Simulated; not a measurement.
All-electron atom: Ge+ in [Ar] 3d10 4s2 4p1.

Method: Dirac Kohn-Sham, revPBE, spin-unpolarised, spherical densities, point nucleus; open shells fill j = l - 1/2 first; computed with a radial shooting solver on a logarithmic mesh with Libxc functionals.

Energy parts (eV):
| part | energy |
|---|---|
| total | -57112.004 |
| kinetic | 58323.503 |
| electron-nucleus | -137554.703 |
| Hartree | 24283.199 |
| exchange-correlation | -2164.003 |

Orbitals (lengths in bohr, moments of r in powers of bohr):
[
 {"orbital": "1s1/2", "occ.": "2", "eigenvalue (eV)": "-10967.65", "<r^2>": "0.002972", "small-component weight": "1.34e-02"},
 {"orbital": "2s1/2", "occ.": "2", "eigenvalue (eV)": "-1380.297", "<r^2>": "0.05196", "small-component weight": "2.60e-03"},
 {"orbital": "2p1/2", "occ.": "2", "eigenvalue (eV)": "-1228.497", "<r^2>": "0.04034", "small-component weight": "2.58e-03"},
 {"orbital": "2p3/2", "occ.": "4", "eigenvalue (eV)": "-1196.627", "<r^2>": "0.04183", "small-component weight": "2.53e-03"},
 {"orbital": "3s1/2", "occ.": "2", "eigenvalue (eV)": "-177.4347", "<r^2>": "0.4492", "small-component weight": "5.95e-04"},
 {"orbital": "3p1/2", "occ.": "2", "eigenvalue (eV)": "-127.4036", "<r^2>": "0.4820", "small-component weight": "5.44e-04"},
 {"orbital": "3p3/2", "occ.": "4", "eigenvalue (eV)": "-123.1311", "<r^2>": "0.4981", "small-component weight": "5.30e-04"},
 {"orbital": "3d3/2", "occ.": "4", "eigenvalue (eV)": "-38.5254", "<r^2>": "0.6859", "small-component weight": "4.00e-04"},
 {"orbital": "3d5/2", "occ.": "6", "eigenvalue (eV)": "-37.9399", "<r^2>": "0.6960", "small-component weight": "3.96e-04"},
 {"orbital": "4s1/2", "occ.": "2", "eigenvalue (eV)": "-19.7262", "<r^2>": "4.736", "small-component weight": "7.03e-05"},
 {"orbital": "4p1/2", "occ.": "1", "eigenvalue (eV)": "-11.2986", "<r^2>": "7.481", "small-component weight": "4.53e-05"},
 {"orbital": "4p3/2", "occ.": "0", "eigenvalue (eV)": "-11.0574", "<r^2>": "7.712", "small-component weight": "4.41e-05"},
 {"orbital": "5s1/2", "occ.": "0", "eigenvalue (eV)": "-4.6222", "<r^2>": "34.92", "small-component weight": "1.29e-05"}
]

The highest occupied level is 4p1/2 at -11.299 eV. For comparison, the ionisation energy in NIST's Atomic Spectra Database is 15.935 eV (measured). In exact Kohn-Sham theory the highest level is minus the ionisation energy, but local and semilocal functionals leave it too shallow, through self-interaction and a potential that decays too fast; potentials with the right tail come closer. Summed over all electrons, <r^2> = 28.09 bohr^2, which gives a Langevin (diamagnetic) susceptibility term of -22.2 x 10^-6 cm^3/mol. The density falls to 0.001 e/bohr^3 at r = 3.93 bohr.

Beside tabulated values, note that spin-unpolarised runs miss the spin-polarisation part of the exchange energy of open shells.

The run behind this needed 0.17 s of wall time on one thread (processor not recorded).
